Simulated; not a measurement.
Constitutional and geometric isomers with formula CH4OS2. Gas-phase values, no solvent. One relaxed conformer stands for each flexible species; it need not be the lowest. Strings in code marks are SMILES.

Quantity: vertical ionisation energy (energy after one electron is removed minus that of the parent at the parent's geometry), in eV.

Case: `OC(S)S`. Geometry of `SC(O)S` (neutral, multiplicity 1, Å):

```xyz
8

O     -0.6058     1.3704     0.2337
C      0.0509     0.1507     0.3067
S      1.7538     0.3616    -0.3324
S     -0.7610    -1.1779    -0.6317
H     -0.7613     1.5845    -0.6949
H      0.0847    -0.1142     1.3583
H      2.0664    -0.9392    -0.3961
H     -1.8485    -1.2478     0.1516
```

Task: What is the computed vertical ionisation energy (energy after one electron is removed minus that of the parent at the parent's geometry) (frozen-core CCSD(T)/cc-pVTZ // CAM-B3LYP-D3(BJ)/def2-TZVP)?

Result: 9.66 eV.
